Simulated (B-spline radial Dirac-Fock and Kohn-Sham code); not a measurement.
# Subshell cross sections of Bk⁶⁺, photon energy 1250 eV

System: berkelium as Bk⁶⁺, configuration [Rn] 5f5.

Method: independent-particle photoionisation in a Dirac-Hartree-Slater potential with a Latter tail, all multipoles, thresholds from Dirac-Fock ΔSCF. Computed with a radial B-spline solver. The asymmetry parameter β is from the dipole term alone. Kinetic energies are from the vacuum level. Open shells are spread statistically over j, without multiplet splitting.

The last column is dσ/dΩ = σ/(4π) · [1 + β P₂(cos θ)] at θ = 0° from the polarisation vector of linearly polarised light.

| subshell | electrons | binding (eV) | kinetic (eV) | σ (kb) | β | dσ/dΩ (kb/sr) |
| --- | --- | --- | --- | --- | --- | --- |
| 4d3/2 | 4 | 1056.6 | 193.4 | 193 | -0.15 | 13.1 |
| 4d5/2 | 6 | 999.9 | 250.1 | 312 | 0.28 | 31.9 |
| 4f5/2 | 6 | 609.6 | 640.4 | 601 | 0.71 | 81.5 |
| 4f7/2 | 8 | 594.7 | 655.3 | 774 | 0.75 | 108 |
| 5s | 2 | 500.6 | 749.4 | 14.2 | 1.38 | 2.69 |
| 5p1/2 | 2 | 422.8 | 827.2 | 11.2 | 0.95 | 1.73 |
| 5p3/2 | 4 | 344.2 | 905.8 | 48.5 | 1.04 | 7.85 |
| 5d3/2 | 4 | 226.7 | 1023.3 | 51.1 | 0.80 | 7.31 |
| 5d5/2 | 6 | 214.6 | 1035.4 | 77.7 | 1.14 | 13.2 |
| 5f5/2 | 2.14 | 90.38 | 1159.6 | 22.9 | 1.00 | 3.63 |
| 5f7/2 | 2.86 | 88.58 | 1161.4 | 29.2 | 1.02 | 4.70 |
| 6s | 2 | 140.9 | 1109.1 | 3.77 | 1.46 | 0.739 |
| 6p1/2 | 2 | 113.1 | 1136.9 | 2.79 | 1.16 | 0.479 |
| 6p3/2 | 4 | 96.45 | 1153.6 | 10.5 | 1.16 | 1.81 |

Branching ratios of the spin-orbit partners (statistical value in brackets): 4d 1.62 (1.50), 4f 1.29 (1.33), 5p 4.34 (2.00), 5d 1.52 (1.50), 5f 1.28 (1.33), 6p 3.78 (2.00).
